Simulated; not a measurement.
Reactions of `O=CO[SiH2]CO`.

Calculated with an electronic-structure code (gas phase, PBE0-D4/def2-TZVP geometries, no zero-point term in ΔE). CBS: MP2 limit from def2 TZ/QZ plus the TZ coupled-cluster correction, frozen cores. This one scheme is used for every species. Functionals use def2-TZVPP. B3LYP here is the variant with VWN-RPA as its local correlation; programs differ in this. Elements past krypton have def2 core potentials. For Ga, Ge, Se, Te outer-core shells are correlated without core-valence functions, which leaves a few kJ/mol of doubt a bond. Scalar relativity is left out up to krypton. One conformer a species, not always the lowest.

```
                                                               reaction  B3LYP-D4 (kJ/mol)  B2PLYP (kJ/mol)  r2SCAN-D4 (kJ/mol)  CCSD(T)/CBS(def2) (kJ/mol)
                            `O=CO[SiH2]CO` + H–F → `OC[SiH2]F` + `O=CO`                -51              -54                 -55                         -44
         `O=CO[SiH2]CO` + `[GeH3][TeH]` → `OC[Te][GeH3]` + `O=CO[SiH3]`                 20               20                  19                          18
          `O=CO[SiH2]CO` + `[F][GaH2]` → `O=[CH][GaH][F]` + `OC[SiH2]O`                 59               59                  65                          55
                           `O=CO[SiH2]CO` + HCl → `OC[SiH2]Cl` + `O=CO`                -16              -16                 -22                         -14
                            `O=CO[SiH2]CO` + H₂O → `OC[SiH2]O` + `O=CO`                 -5               -8                 -10                           0
              `O=CO[SiH2]CO` + `N[SiH2]F` → `N[SiH2]CO` + `O=CO[SiH2]F`                 13               13                  10                          13
                  `O=CO[SiH2]CO` + `C[SeH]` → `OC[SiH2][SeH]` + `COC=O`                 57               60                  52                          58
`O=CO[SiH2]CO` + `O[SiH2]SC[SiH3]` → `O=CO[SiH2][SiH2]O` + `OCSC[SiH3]`                 65               70                  63                          72
          `O=CO[SiH2]CO` + `O[SiH2]C=S` → `OC[SiH2][SiH2]O` + `O=COC=S`                143              148                 136                         156
                        `O=CO[SiH2]CO` + `C=N` → `C=NCO` + `O=CO[SiH3]`                 16               14                  15                          19
```

Largest T1 diagnostic: 0.018, for `O=COC=S`.

Wall-clock times of runs on species here (2 to 13 atoms): PBE0-D4/def2-TZVPP single point (27 runs), 0.15 to 6 s each on 2 to 4 threads, plus one NVIDIA H100 GPU for one of the runs; r2SCAN-D4/def2-TZVPP single point (27 runs), 0.45 to 8.5 s each on 2 to 4 threads, plus one NVIDIA H100 GPU for one of the runs; PBE0-D4/def2-TZVP relaxation (27 runs), 0.65 to 74 s each on 2 to 4 threads, plus one NVIDIA H100 GPU for one of the runs; PBE0-D4/def2-TZVP vibrational analysis (23 runs), 0.8 s to 4.2 min each on 2 to 4 threads. They ran on various AMD EPYC, Arm Neoverse and Intel Xeon processors (where recorded). Some hosts and some GPUs were shared, so the times are rough. The program was a development build.
